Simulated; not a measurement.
Md LX, 42 electrons, occupied as [Kr] 4d6 (the NIST ground configuration).

Calculated with a radial shooting solver on a logarithmic mesh with Libxc functionals: scalar-relativistic Kohn-Sham, r2SCAN, spin-polarised, spherical densities, finite nucleus; open shells are filled with parallel spins first (spin-orbit coupling, left out, can overturn this in heavy ions); meta-GGA in the generalised Kohn-Sham scheme; Fermi nuclear charge, rms radius 5.89 fm (estimated from 0.836 A^(1/3) + 0.57 fm).

Energy parts (hartree):
total: -32879.0262
kinetic: 40998.8579
electron-nucleus: -79569.9844
Hartree: 6114.6196
exchange-correlation: -422.5192

Orbitals (lengths in bohr, moments of r in powers of bohr; <r^-3> diverges for s and p1/2):
orbital,occ.,eigenvalue (hartree),<r^-3>,<r^2>,<r^4>
1s up,1,-5500.804,-,0.0001988,1.171e-07
1s down,1,-5500.803,-,0.0001988,1.171e-07
2s up,1,-1167.049,-,0.002927,0.00001521
2s down,1,-1166.688,-,0.002927,0.00001521
2p up,3,-957.8795,71540,0.002771,0.00001543
2p down,3,-957.5622,71580,0.002770,0.00001542
3s up,1,-390.6301,-,0.01845,0.0005120
3s down,1,-390.5400,-,0.01844,0.0005111
3p up,3,-333.1207,18560,0.02045,0.0006493
3p down,3,-333.0091,18550,0.02043,0.0006473
3d up,5,-291.3687,1873,0.01705,0.0004969
3d down,5,-291.1071,1870,0.01705,0.0004961
4s up,1,-179.3861,-,0.07427,0.007676
4s down,1,-178.5883,-,0.07435,0.007698
4p up,3,-158.6324,6253,0.08463,0.01007
4p down,3,-157.8539,6233,0.08480,0.01012
4d up,5,-141.9283,625.2,0.08486,0.01047
4d down,1,-141.1367,625.2,0.08503,0.01053

The highest occupied level is 4d down at -3840.5 eV. The electron density at the nucleus is 1.494e+07 e/bohr^3 (large components only). Spin moment in Bohr magnetons: 4.

Timing: the run behind this needed 0.22 s of wall time on one thread (processor not recorded).
